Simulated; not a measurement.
Coupled-cluster diagnostics for Mo₂P₂.

Geometry of the singlet (r2SCAN-D4/def2-SVP):

```xyz
4

Mo    1.236   -0.119    0.336
Mo    0.193    1.635    0.592
P    -0.444   -1.714   -0.100
P    -0.984    0.197   -0.828
```

In the def2 sets Mo takes a core potential; there is no spin–orbit coupling. Correlated methods freeze 10 core orbitals; core or outer-core shells of Mo are correlated, in sets that lack core-valence functions. Another isomer (triplet) lies 1.16 eV lower at PBE0-D4/def2-TZVP; other spin states weren't run for this one.

Estimate the CCSD(T) correlation energy, the shares of MP2 and (T), T1 and the reference's ⟨S²⟩ for: charge 0, singlet, own geometry in def2-TZVPP; and the rough time on 4 threads of Arm Neoverse V2 on a shared host.


```tsv
state	basis	correlation (eV)	MP2 share (%)	(T) share (%)	T1	⟨S²⟩ (pure)	wall time	remarks
charge 0, singlet, own geometry	def2-TZVPP	-40.706	102.9	7.9	0.119	0.00 (0.00)	3.5 min	large T1, restricted SCF unstable
```
Customary marks for T1 are 0.02 (closed shells), 0.045 (open shells) and about 0.05 (3d metals). T1 exceeds 0.02 in 1 of 1 rows and 0.045 in 1; the higher it lies, the less the single-reference result can be trusted.
